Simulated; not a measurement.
Computed with an electronic-structure code on PBE0-D4/def2-TZVP structures; ΔE is electronic, products minus reactants. CCSD(T)/CBS adds triple-zeta CCSD(T) − MP2 to the extrapolated MP2 energy (def2 sets, frozen cores). Functionals use def2-TZVPP. Elements past krypton have def2 core potentials. For Sn outer-core shells are correlated without core-valence functions, which leaves a few kJ/mol of doubt a bond. One conformer a species, not always the lowest.

Consider the formal exchange of groups at the Sn–O bond: `[OH][SnH]([F])[F]` + `COC(N)(F)F` → `[F][SnH]([F])[F]` + `COC(N)(O)F`.

(1) Is it downhill or uphill in electronic energy at CCSD(T)/CBS, and by how much? (Best estimate.)

(2) What do these levels give: B2PLYP, r2SCAN, PBE0, CCSD/def2-TZVPP, CCSD(T)/def2-TZVPP, CCSD/CBS(def2)? (Estimate.)

Largest T1 diagnostic among the species: 0.015.

## Answers

(1) The calculation gave: Downhill: ΔE = -25.9 kJ/mol.

(2) The calculation gave: B2PLYP -23.8, r2SCAN -23.9, PBE0 -24.3, CCSD/def2-TZVPP -22.6, CCSD(T)/def2-TZVPP -22.9, CCSD/CBS(def2) -25.6 kJ/mol.

Wall times of runs on species here (5 to 12 atoms): PBE0-D4/def2-TZVPP single point (4 runs), 1.5 to 2.9 s each; CCSD(T)/def2-TZVPP single point (4 runs), 41 s to 5.4 min each. They ran on 2 to 4 threads of Arm Neoverse V2 or Intel Xeon Platinum 8259CL (where recorded). Some hosts were shared, so the times are rough. The program was a development build.
